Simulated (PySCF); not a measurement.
**Two-component Hartree-Fock for Pu⁴⁹⁺ (plutonium, charge +49)**

Start: [Kr] 4d9; 4d3/2 filled at m_j = -3/2, -1/2, +1/2, +3/2; 4d5/2 filled at m_j = -3/2, -1/2, +1/2, +3/2, +5/2. Calculated with PySCF 2.14 in an uncontracted even-tempered set (16 s from 7.1 bohr⁻², ratio 2.8; 14 p from 9.3 bohr⁻², ratio 2.8; 9 d from 9.3 bohr⁻², ratio 2.8; 3 f from 40 bohr⁻², ratio 3): generalised Hartree-Fock with the X2C-1e Hamiltonian and a Gaussian nucleus; one run each with spin-orbit coupling (SO) switched off, then screened by Boettger's factors.

```json
{"spinor shell": "1s1/2", "electrons": "2", "ε, spin-free (eV)": "-124945.9", "ε, screened SO (eV)": "-124855.5", "weight of nominal j (screened SO)": "1.000", "rms radius, screened SO (bohr)": "0.0148"}
{"spinor shell": "2s1/2", "electrons": "2", "ε, spin-free (eV)": "-25660.5", "ε, screened SO (eV)": "-25631.6", "weight of nominal j (screened SO)": "1.000", "rms radius, screened SO (bohr)": "0.0599"}
{"spinor shell": "2p1/2", "electrons": "2", "ε, spin-free (eV)": "-21640.3", "ε, screened SO (eV)": "-24796.9", "weight of nominal j (screened SO)": "1.000", "rms radius, screened SO (bohr)": "0.0501"}
{"spinor shell": "2p3/2", "electrons": "4", "ε, spin-free (eV)": "-21640.3", "ε, screened SO (eV)": "-20535.5", "weight of nominal j (screened SO)": "1.000", "rms radius, screened SO (bohr)": "0.0599"}
{"spinor shell": "3s1/2", "electrons": "2", "ε, spin-free (eV)": "-8339.0", "ε, screened SO (eV)": "-8329.3", "weight of nominal j (screened SO)": "1.000", "rms radius, screened SO (bohr)": "0.152"}
{"spinor shell": "3p1/2", "electrons": "2", "ε, spin-free (eV)": "-7206.4", "ε, screened SO (eV)": "-7953.9", "weight of nominal j (screened SO)": "1.000", "rms radius, screened SO (bohr)": "0.144"}
{"spinor shell": "3p3/2", "electrons": "4", "ε, spin-free (eV)": "-7206.4", "ε, screened SO (eV)": "-6935.5", "weight of nominal j (screened SO)": "1.000", "rms radius, screened SO (bohr)": "0.163"}
{"spinor shell": "3d3/2", "electrons": "4", "ε, spin-free (eV)": "-6240.4", "ε, screened SO (eV)": "-6360.6", "weight of nominal j (screened SO)": "1.000", "rms radius, screened SO (bohr)": "0.141"}
{"spinor shell": "3d5/2", "electrons": "6", "ε, spin-free (eV)": "-6240.4", "ε, screened SO (eV)": "-6154.3", "weight of nominal j (screened SO)": "1.000", "rms radius, screened SO (bohr)": "0.145"}
{"spinor shell": "4s1/2", "electrons": "2", "ε, spin-free (eV)": "-3668.5", "ε, screened SO (eV)": "-3665.2", "weight of nominal j (screened SO)": "1.000", "rms radius, screened SO (bohr)": "0.314"}
{"spinor shell": "4p1/2", "electrons": "2", "ε, spin-free (eV)": "-3254.2", "ε, screened SO (eV)": "-3496.4", "weight of nominal j (screened SO)": "1.000", "rms radius, screened SO (bohr)": "0.312"}
{"spinor shell": "4p3/2", "electrons": "4", "ε, spin-free (eV)": "-3254.2", "ε, screened SO (eV)": "-3164.7", "weight of nominal j (screened SO)": "1.000", "rms radius, screened SO (bohr)": "0.348"}
{"spinor shell": "4d3/2", "electrons": "4", "ε, spin-free (eV)": "-2875.7", "ε, screened SO (eV)": "-2913.6", "weight of nominal j (screened SO)": "0.999", "rms radius, screened SO (bohr)": "0.329"}
{"spinor shell": "4d5/2", "electrons": "5", "ε, spin-free (eV)": "-2875.7", "ε, screened SO (eV)": "-2848.2", "weight of nominal j (screened SO)": "0.999", "rms radius, screened SO (bohr)": "0.338"}
```

```tsv
quantity	spin-free	screened SO
E (hartree)	-27894.83314	-27994.16803
M_J	5/2	5/2
⟨J²⟩	8.750	8.750
⟨L²⟩	6.000	6.259
⟨S²⟩	0.750	1.010
```

Each row is a mean over spinors that exchange with the open shell spreads.

Breit and QED terms are absent; they matter most for the inner s and p1/2 levels.

Densities and radii are taken from the X2C orbitals without a picture-change correction, which distorts them close to the nucleus.

Without spin-orbit coupling the j labels of p, d and f shells carry no meaning; the spin-free column gives the mean over the occupied spinors of each nl shell.

Cost: of two timed runs behind this, the shorter took 8.8 s of wall time and the longer 8.9 s, on one thread of Arm Neoverse N1. The hosts were shared with other jobs. Work shared with other runs, such as the integrals, isn't counted.
